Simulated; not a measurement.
All-electron atom: Ge III in [Ar] 3d9 4s2 4d1 (not the ground configuration). Calculated with a radial shooting solver on a logarithmic mesh with Libxc functionals: scalar-relativistic Kohn-Sham, OLYP, spin-polarised, spherical densities, finite nucleus; open shells are filled with parallel spins first; Fermi nuclear charge, rms radius 4.0742 fm.

X-ray form factor f0, the Fourier transform of the density (f0(0) = 30):

sin(theta)/lambda (1/angstrom)  f0 (electrons)
0.05                                    29.488
0.1                                     28.221
0.15                                    26.650
0.2                                     25.023
0.25                                    23.412
0.3                                     21.839
0.4                                     18.848
0.5                                     16.135
0.6                                     13.768
0.8                                     10.215
1                                        8.073
1.25                                     6.626
1.5                                      5.771
2                                        4.442

Cost: the run behind this took 0.26 s on one thread (processor not recorded).
